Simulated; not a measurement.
All-electron atom: Tc33+ in [He] 2s2 2p5 3p1 (not the ground configuration).

Method: Dirac Kohn-Sham, BLYP, spin-unpolarised, spherical densities, point nucleus; open shells fill j = l - 1/2 first; computed with a radial shooting solver on a logarithmic mesh with Libxc functionals.

Energy parts (eV):
total: -90218.633
kinetic: 94490.444
electron-nucleus: -193522.692
Hartree: 10669.418
exchange-correlation: -1855.803

Orbitals (lengths in bohr, moments of r in powers of bohr; <r^-3> diverges for s and p1/2):
orbital  occ.  eigenvalue (eV)  <1/r>      <r>  <r^-3>      <r^4>
1s1/2       2        -22887.30  44.75  0.03424       -  6.469e-06
2s1/2       2        -4822.529  10.49   0.1453       -   0.001044
2p1/2       2        -4629.819  10.44   0.1232       -  0.0006706
2p3/2       3        -4503.838  9.923   0.1275    2754  0.0007487
3s1/2       0        -1957.806  4.305   0.3495       -    0.02811
3p1/2       1        -1892.550  4.256   0.3322       -    0.02454
3p3/2       0        -1860.110  4.121   0.3386   720.1    0.02633
3d3/2       0        -1772.954  4.010   0.2939   122.8    0.01624
3d5/2       0        -1765.024  3.974   0.2959   117.0    0.01660

The highest occupied level is 3p1/2 at -1892.5 eV. The configuration is held as typed, so some empty levels lie below it. Summed over all electrons, <r^2> = 0.2765 bohr^2, which gives a Langevin (diamagnetic) susceptibility term of -0.219 x 10^-6 cm^3/mol.

Cost: the run behind this took 0.05 s of wall time on one thread (processor not recorded).
